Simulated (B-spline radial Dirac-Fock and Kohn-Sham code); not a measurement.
# EELS cross sections of the Ho M4 (3d3/2) edge

System: atomic holmium in the configuration [Xe] 4f11 6s2. Level of theory: the first Born approximation with generalised oscillator strengths from a Dirac-Hartree-Slater potential (longitudinal and transverse terms; continuum final states only, so no white lines or fine structure); a radial B-spline solver. The edge is taken at 1392.0 eV (tabulated value).

Input file task.json (cfg lists n, l and occupation; rrms is the nuclear radius in fm):

```json
{"items": [{
  "Z": 67,
  "q": 0,
  "cfg": [[1, 0, 2], [2, 0, 2], [2, 1, 6], [3, 0, 2], [3, 1, 6], [3, 2, 10], [4, 0, 2], [4, 1, 6], [4, 2, 10], [4, 3, 11], [5, 0, 2], [5, 1, 6], [6, 0, 2]],
  "A": 165,
  "rrms": 5.2022,
  "do": "eels",
  "beams": [[60, 10], [60, 20], [60, 100], [100, 5], [100, 50], [100, 100], [120, 50], [200, 5], [200, 10], [200, 20], [200, 50], [300, 5], [300, 20], [300, 100]],
  "edges": {"M4": 1392.0}
}]}
```

Run with: `python xray2_run.py task.json out`

Generalised oscillator strength df/dE of the whole subshell in 10⁻³ per eV, against momentum transfer:

| q (1/a₀) | 3 eV above | 6 eV above | 80 eV above | 150 eV above |
| --- | --- | --- | --- | --- |
| 0.0400 | 0.586 | 1.15 | 4.95 | 4.42 |
| 0.0695 | 0.586 | 1.14 | 4.95 | 4.42 |
| 0.121 | 0.586 | 1.14 | 4.95 | 4.42 |
| 0.210 | 0.586 | 1.14 | 4.94 | 4.41 |
| 0.365 | 0.587 | 1.14 | 4.93 | 4.41 |
| 0.634 | 0.588 | 1.14 | 4.90 | 4.38 |
| 1.10 | 0.593 | 1.13 | 4.81 | 4.32 |
| 1.91 | 0.605 | 1.10 | 4.55 | 4.12 |
| 3.33 | 0.631 | 1.01 | 3.85 | 3.58 |
| 5.78 | 0.621 | 0.802 | 2.40 | 2.34 |
| 10.0 | 0.347 | 0.371 | 0.732 | 0.758 |
| 17.5 | 0.0577 | 0.0605 | 0.101 | 0.106 |
| 30.3 | 0.00692 | 0.00678 | 0.00896 | 0.00951 |

As q goes to zero the values tend to the optical oscillator strength. At 150 eV above the edge the largest value on this grid is at q = 0.0400 per a₀; a free electron at rest would take up the loss of 1542 eV at q = 10.6 per a₀, where the Bethe ridge forms once the loss is well above the edge energy.

Values without a named source are computed, but for edge energies of neutral atoms, which are taken from tables.
